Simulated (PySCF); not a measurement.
Al(H)(OH)2(MeCN) (C2H6AlNO2), SMILES CC#N.[OH][AlH][OH] (of its parts, which are bonded in the computed structure), neutral, multiplicity 1.

Geometry: PBE0-D3(BJ)/def2-SVP. The structure was generated by enumeration; whether it is a known compound was not checked. The values are those of a single conformer.

Two levels are set side by side: TDA-PBE/def2-SVPD (PySCF) and TDA-PBE0/def2-SVPD (PySCF). Vertical, same geometry. The lowest singlet is HOMO→LUMO 94 % with PBE and HOMO→LUMO 85 %, HOMO→LUMO+1 13 % with the other functional; states are paired by order. Differences are taken from unrounded values.

```
quantity                              TDA-PBE0
------------------------------------  --------
lowest singlet excitation (eV)            5.53
lowest triplet excitation (TDA) (eV)      5.32
```

Task: What does TDA-PBE give, and how far is it from TDA-PBE0? (Estimate from the structure and the level; the computed values follow.)

Result: 
```
quantity                              TDA-PBE  TDA-PBE minus TDA-PBE0
------------------------------------  -------  ----------------------
lowest singlet excitation (eV)           4.05                   -1.47
lowest triplet excitation (TDA) (eV)     3.97                   -1.35
```

Functionals without exact exchange tend to place singlet excitations lower, as here. Differences between two approximate levels are no errors against the true value.

Rough cost on one machine, each run with all the roots and properties that it gave: TDA-PBE0 against TDA-PBE about 2 times.
